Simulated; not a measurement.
Basis sets compared for cis-Ni(H2O)2(tfac)2 (C₁₀H₁₂F₆NiO₆). Charge 0, multiplicity 3. Geometry PBE-D4/def2-SVP. The program on 2 threads of AMD EPYC 7R13 on a shared host and a share (18 GiB) of an NVIDIA H100 80GB HBM3; times are rough, and most runs start from earlier orbitals.

```tsv
atom	x (Å)	y (Å)	z (Å)
C1	0.098	-1.081	-1.674
C2	0.780	-0.726	-2.974
C3	-1.284	-1.425	-1.701
C4	-2.048	-1.726	-0.566
C5	-3.515	-2.157	-0.750
C6	2.099	1.239	1.400
C7	3.521	1.626	1.744
C8	1.333	2.134	0.598
C9	-0.013	1.943	0.259
C10	-0.662	2.938	-0.723
F11	-3.671	-3.448	-0.378
F12	-3.947	-2.041	-2.025
F13	-4.323	-1.405	0.030
F14	-0.817	2.330	-1.930
F15	0.076	4.053	-0.924
F16	-1.881	3.318	-0.298
Ni17	-0.016	-0.747	1.194
O18	1.113	-2.465	1.793
O19	-1.214	-0.500	2.955
O20	0.818	-1.008	-0.622
O21	-1.684	-1.713	0.656
O22	1.671	0.129	1.853
O23	-0.805	1.006	0.606
H24	1.848	-1.893	2.112
H25	1.408	-2.716	0.893
H26	-1.935	-1.042	2.559
H27	-1.506	0.415	2.759
H28	1.853	-0.990	-2.925
H29	0.711	0.376	-3.097
H30	0.305	-1.199	-3.854
H31	-1.786	-1.465	-2.675
H32	4.104	1.827	0.822
H33	4.007	0.818	2.320
H34	3.534	2.559	2.343
H35	1.830	3.037	0.221
```

Single mean-field runs in def2-TZVP are fitted with def2-universal-jkfit.

Binding counts from free atoms (C triplet, F doublet, Ni triplet, O triplet, H doublet) in the same basis, without a counterpoise term.

```csv
level,functions,energy (Eh),HOMO (eV),LUMO (eV),binding per atom (eV),wall time
PBE-D4/def2-SVP,399,-2944.1986,-4.81,-2.99,4.81,5 s
PBE0-D4/def2-SVP,399,-2944.2142,-6.77,-1.86,4.63,6.5 s
```

(1) Estimate the rows for PBE-D4/def2-TZVP (with forces), PBE0-D4/def2-TZVP.

## Answers

(1) 
```
                         level  functions  energy (Eh)  HOMO (eV)  LUMO (eV)  binding per atom (eV)  wall time
PBE-D4/def2-TZVP (with forces)        799   -2946.0820      -5.10      -3.36                   4.68      8.5 s
             PBE0-D4/def2-TZVP        799   -2946.0808      -6.90      -2.02                   4.51       11 s
```
